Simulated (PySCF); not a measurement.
Compound: Al(TeMe2)F3, C2H6AlF3Te.
Z-matrix (Å and degrees, PBE0-D3(BJ)/def2-SVP geometry), rows numbered from 1:
```
Al
Te  1  2.7161
C   2  2.1472  1   89.84
C   2  2.1465  1   89.13  3   -94.43
H   3  1.0972  2  106.65  1   -35.21
H   3  1.0967  2  109.37  1  -156.74
H   3  1.0974  2  107.45  1    83.31
H   4  1.0973  2  106.58  1    37.74
H   4  1.0964  2  109.50  1   159.50
H   4  1.0976  2  107.34  1   -80.36
F   1  1.6650  2  104.71  3   -70.47
F   1  1.6658  2  103.29  3   165.20
F   1  1.6825  2   94.30  3    47.55
```

The closed-shell ground state was solved at several levels (PySCF, density fitting, gas phase). Atoms past krypton carry effective core potentials; spin–orbit coupling is left out.

```json
{"level": "PBE/pcSseg-1 (pcSseg-2 on Al, def2-TZVP on Te)", "basis functions": "208", "total energy (Eh)": "-889.5190", "HOMO (eV)": "-6.78", "LUMO (eV)": "-2.29", "gap (eV)": "4.49", "dipole (D)": "5.86"}
{"level": "PBE0/pcSseg-1 (pcSseg-2 on Al, def2-TZVP on Te)", "basis functions": "208", "total energy (Eh)": "-889.5689", "HOMO (eV)": "-7.96", "LUMO (eV)": "-1.47", "gap (eV)": "6.49", "dipole (D)": "6.03"}
{"level": "B3LYP/pcSseg-1 (pcSseg-2 on Al, def2-TZVP on Te)", "basis functions": "208", "total energy (Eh)": "-890.1777", "HOMO (eV)": "-7.72", "LUMO (eV)": "-1.69", "gap (eV)": "6.03", "dipole (D)": "5.95"}
```

(1) Estimate the row for B3LYP/def2-SVPD, a basis of 216 functions; the other rows only guide the guess.

(2) Over all these levels, which gives the widest orbital gap and which the narrowest?

(3) In the pcSseg-1 (pcSseg-2 on Al, def2-TZVP on Te) basis, how does the gap go with the fixed share of exact exchange?

(4) How far do the dipole and the HOMO energy spread over the levels?

Results:

(1) Total energy -889.8205 Eh, HOMO -7.79 eV, LUMO -1.75 eV, gap 6.04 eV, dipole 6.07 D.

(2) PBE0/pcSseg-1 (pcSseg-2 on Al, def2-TZVP on Te) (global hybrid, 25 % exact exchange) has the widest, 6.49 eV, and PBE/pcSseg-1 (pcSseg-2 on Al, def2-TZVP on Te) (GGA) the narrowest, 4.49 eV. The two share the basis. From the narrowest to the widest the HOMO moves by -1.18 eV and the LUMO by +0.82 eV.

(3) PBE (0 %) 4.49 eV; B3LYP (20 %) 6.03 eV; PBE0 (25 %) 6.49 eV. Each rise in the share widens the gap here.

(4) The dipole runs from 5.86 to 6.07 D (mean 5.97 D) and the HOMO from -7.96 to -6.78 eV.

Time and hardware: 4 timed runs behind this (inputs of 13 atoms) needed 54 s to 3.2 min of wall time each, on one thread of Intel Xeon at 2.7 GHz. Of these: TDDFT B3LYP/def2-SVPD, 3.2 min. The hosts were shared, so the times are rough.
